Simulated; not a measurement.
Problem. Name a neutral molecule of Al, B, C, O and H with HOMO energy (PBE/def2-TZVPP) between -5.75 and -5.45 eV and HOMO–LUMO gap (PBE/def2-TZVPP) between 3.10 and 3.40 eV (PBE0-D4/def2-TZVP geometry).

Solution. `[CH3][AlH][C]1(O)BC1` (-5.68 eV, 3.36 eV); `CO[B](C)[AlH2]` (-5.57 eV, 3.22 eV). Other molecules can fit too; these were computed, each in one conformer that needn't be the lowest.

Wall-clock times of runs on species here: PBE0-D4/def2-TZVP relaxation (2 runs), 31 s to 4.6 min each. They ran on 4 threads of Arm Neoverse V1 or Intel Xeon Platinum 8488C. Shared hosts; development build.
